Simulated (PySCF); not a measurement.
Na₂, charge +1, doublet, geometry from GFN2-xTB (such geometries of metal compounds can be far from the true shape) (a state made from the parent by changing its charge; the spin is typed, not shown lowest).

The PySCF input:
```python
from pyscf import gto, scf, dft

mol = gto.M(
    atom='''
Na   -0.000000   -0.000000   -1.650642
Na    0.000000    0.000000    1.650642
''',
    basis='def2-tzvp',
    charge=1,
    spin=1,
    verbose=4,
)

mf = dft.UKS(mol)
mf.xc = 'pbe0'
mf.disp = 'd3bjm'
mf.kernel()
mf.analyze()
```

Problem. What HOMO energy does PySCF with PBE0-D3BJM/def2-TZVP give?

Solution. -8.67 eV

Problem. Predict the total energy from PBE0-D3BJM/def2-TZVP.

Solution. -324.1987 Eh

These values belong to the state on which the SCF converged, which isn't shown to be the lowest.
